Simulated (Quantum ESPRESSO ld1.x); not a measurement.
Cm3+, 93 electrons, occupied as [Rn] 5f7.

All-electron calculation, scalar-relativistic Kohn-Sham, LDA (Slater exchange, Perdew-Zunger correlation), spin-polarised, spherical densities, point nucleus; open shells are filled with parallel spins first. Program: ld1.x of Quantum ESPRESSO 7.5.

Energy parts (hartree):
part                      energy
total                 -31209.175
kinetic                37482.792
electron-nucleus      -79646.816
Hartree                11449.375
exchange-correlation    -494.526

Orbitals (lengths in bohr, moments of r in powers of bohr; r(90%) holds 90 % of the orbital's charge):
[
 {"orbital": "1s up", "occ.": "1", "eigenvalue (hartree)": "-4737.5402", "<r^4>": "1.550e-07", "<r>": "0.01278", "r(90%)": "0.0238"},
 {"orbital": "1s down", "occ.": "1", "eigenvalue (hartree)": "-4737.5403", "<r^4>": "1.550e-07", "<r>": "0.01278", "r(90%)": "0.0238"},
 {"orbital": "2s up", "occ.": "1", "eigenvalue (hartree)": "-901.3545", "<r^4>": "0.00002079", "<r>": "0.05366", "r(90%)": "0.0840"},
 {"orbital": "2s down", "occ.": "1", "eigenvalue (hartree)": "-901.3528", "<r^4>": "0.00002079", "<r>": "0.05366", "r(90%)": "0.0840"},
 {"orbital": "2p up", "occ.": "3", "eigenvalue (hartree)": "-736.5982", "<r^4>": "0.00001987", "<r>": "0.05066", "r(90%)": "0.0830"},
 {"orbital": "2p down", "occ.": "3", "eigenvalue (hartree)": "-736.5966", "<r^4>": "0.00001986", "<r>": "0.05066", "r(90%)": "0.0830"},
 {"orbital": "3s up", "occ.": "1", "eigenvalue (hartree)": "-231.4303", "<r^4>": "0.0007324", "<r>": "0.1386", "r(90%)": "0.204"},
 {"orbital": "3s down", "occ.": "1", "eigenvalue (hartree)": "-231.4006", "<r^4>": "0.0007323", "<r>": "0.1386", "r(90%)": "0.204"},
 {"orbital": "3p up", "occ.": "3", "eigenvalue (hartree)": "-186.2092", "<r^4>": "0.0009056", "<r>": "0.1439", "r(90%)": "0.215"},
 {"orbital": "3p down", "occ.": "3", "eigenvalue (hartree)": "-186.1782", "<r^4>": "0.0009055", "<r>": "0.1439", "r(90%)": "0.215"},
 {"orbital": "3d up", "occ.": "5", "eigenvalue (hartree)": "-149.7164", "<r^4>": "0.0007029", "<r>": "0.1312", "r(90%)": "0.203"},
 {"orbital": "3d down", "occ.": "5", "eigenvalue (hartree)": "-149.6913", "<r^4>": "0.0007028", "<r>": "0.1312", "r(90%)": "0.203"},
 {"orbital": "4s up", "occ.": "1", "eigenvalue (hartree)": "-61.1534", "<r^4>": "0.01449", "<r>": "0.2988", "r(90%)": "0.427"},
 {"orbital": "4s down", "occ.": "1", "eigenvalue (hartree)": "-61.1313", "<r^4>": "0.01449", "<r>": "0.2988", "r(90%)": "0.427"},
 {"orbital": "4p up", "occ.": "3", "eigenvalue (hartree)": "-46.4193", "<r^4>": "0.02063", "<r>": "0.3240", "r(90%)": "0.467"},
 {"orbital": "4p down", "occ.": "3", "eigenvalue (hartree)": "-46.3989", "<r^4>": "0.02062", "<r>": "0.3240", "r(90%)": "0.467"},
 {"orbital": "4d up", "occ.": "5", "eigenvalue (hartree)": "-32.5557", "<r^4>": "0.02558", "<r>": "0.3353", "r(90%)": "0.495"},
 {"orbital": "4d down", "occ.": "5", "eigenvalue (hartree)": "-32.5332", "<r^4>": "0.02553", "<r>": "0.3352", "r(90%)": "0.495"},
 {"orbital": "4f up", "occ.": "7", "eigenvalue (hartree)": "-18.1774", "<r^4>": "0.02746", "<r>": "0.3276", "r(90%)": "0.505"},
 {"orbital": "4f down", "occ.": "7", "eigenvalue (hartree)": "-18.1461", "<r^4>": "0.02735", "<r>": "0.3275", "r(90%)": "0.505"},
 {"orbital": "5s up", "occ.": "1", "eigenvalue (hartree)": "-14.6744", "<r^4>": "0.2466", "<r>": "0.6130", "r(90%)": "0.864"},
 {"orbital": "5s down", "occ.": "1", "eigenvalue (hartree)": "-14.5782", "<r^4>": "0.2444", "<r>": "0.6117", "r(90%)": "0.862"},
 {"orbital": "5p up", "occ.": "3", "eigenvalue (hartree)": "-10.0177", "<r^4>": "0.4137", "<r>": "0.6931", "r(90%)": "0.985"},
 {"orbital": "5p down", "occ.": "3", "eigenvalue (hartree)": "-9.8976", "<r^4>": "0.4097", "<r>": "0.6912", "r(90%)": "0.982"},
 {"orbital": "5d up", "occ.": "5", "eigenvalue (hartree)": "-5.3837", "<r^4>": "0.8158", "<r>": "0.8057", "r(90%)": "1.17"},
 {"orbital": "5d down", "occ.": "5", "eigenvalue (hartree)": "-5.2437", "<r^4>": "0.8118", "<r>": "0.8037", "r(90%)": "1.17"},
 {"orbital": "5f up", "occ.": "7", "eigenvalue (hartree)": "-1.1884", "<r^4>": "5.706", "<r>": "1.189", "r(90%)": "1.88"},
 {"orbital": "5f down", "occ.": "0", "eigenvalue (hartree)": "-1.0524", "<r^4>": "6.874", "<r>": "1.223", "r(90%)": "1.97"},
 {"orbital": "6s up", "occ.": "1", "eigenvalue (hartree)": "-3.0055", "<r^4>": "5.613", "<r>": "1.334", "r(90%)": "1.89"},
 {"orbital": "6s down", "occ.": "1", "eigenvalue (hartree)": "-2.8770", "<r^4>": "5.875", "<r>": "1.347", "r(90%)": "1.91"},
 {"orbital": "6p up", "occ.": "3", "eigenvalue (hartree)": "-1.8720", "<r^4>": "13.30", "<r>": "1.640", "r(90%)": "2.35"},
 {"orbital": "6p down", "occ.": "3", "eigenvalue (hartree)": "-1.7767", "<r^4>": "14.42", "<r>": "1.670", "r(90%)": "2.40"}
]

The highest occupied level is 5f up at -32.339 eV. Summed over all electrons, <r^2> = 50.15 bohr^2, which gives a Langevin (diamagnetic) susceptibility term of -39.7 x 10^-6 cm^3/mol. Spin moment in Bohr magnetons: 7. The density falls to 0.001 e/bohr^3 at r = 3.43 bohr.

Time and hardware: the calculation behind this took 1.1 s of wall time on one thread of Intel Xeon at 2.6 GHz. The host was shared with other jobs.
